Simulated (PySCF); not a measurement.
H$_{4}$Cl$_{2}$Ga$_{2}$, singlet, at a GFN2-xTB geometry (such geometries of metal compounds can be far from the true shape).

Here is a job for PySCF.
```python
from pyscf import gto, scf, dft

mol = gto.M(
    atom='''
Ga    1.628237   -0.000363   -0.006191
Ga   -1.628237    0.000363    0.006191
Cl    0.000328    1.601139   -0.007613
H     2.365932    0.005961    1.355744
H     2.355551   -0.007014   -1.373697
Cl   -0.000328   -1.601139    0.007613
H    -2.355551    0.007014    1.373697
H    -2.365932   -0.005961   -1.355744
''',
    basis='pc-1',
    charge=0,
    spin=0,
    verbose=4,
)

mf = dft.RKS(mol)
mf.xc = 'lda,vwn'
mf = mf.density_fit(auxbasis='def2-universal-jkfit')
mf.kernel()
```

Q: What does this run give for the HOMO energy, HOMO-LUMO gap, nuclear repulsion energy, total energy, number of basis functions, Mulliken (on the basis functions themselves) charges in atom order?

A: 
- HOMO energy: -7.10 eV
- HOMO-LUMO gap: 5.12 eV
- nuclear repulsion energy: 773.8936 Eh
- total energy: -4763.4856 Eh
- number of basis functions: 110
- Mulliken (on the basis functions themselves) charges in atom order: Ga1 0.20, Ga2 0.20, Cl3 -0.16, H4 -0.02, H5 -0.02, Cl6 -0.16, H7 -0.02, H8 -0.02
